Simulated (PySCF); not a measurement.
Ge(H)3(Me) (CH₆Ge), SMILES [CH3][GeH3]. Heavy atoms are numbered as in [GeH3:1][CH3:2]. Hydrogens are named by the atom that carries them.

The structure is a stationary point at B3LYP-D3(BJ)/def2-TZVP.

The numbers are results of ωB97X/def2-TZVPD (PySCF), not measurements.

Mulliken values depend strongly on the basis, most of all with diffuse functions as here. ESP charges are fitted to the potential on shells at 1.4 to 2.0 van der Waals radii. Atomic charges (e), one atom of each kind:

```
atom        Mulliken  meta-Löwdin  ESP fit    IAO
----------  --------  -----------  -------  -----
Ge1 (GeH3)      0.20         0.41     0.38   0.54
C2 (CH3)       -0.94        -0.54    -0.52  -0.68
H on Ge1       -0.03        -0.08    -0.10  -0.11
H on C2         0.28         0.12     0.14   0.15
```
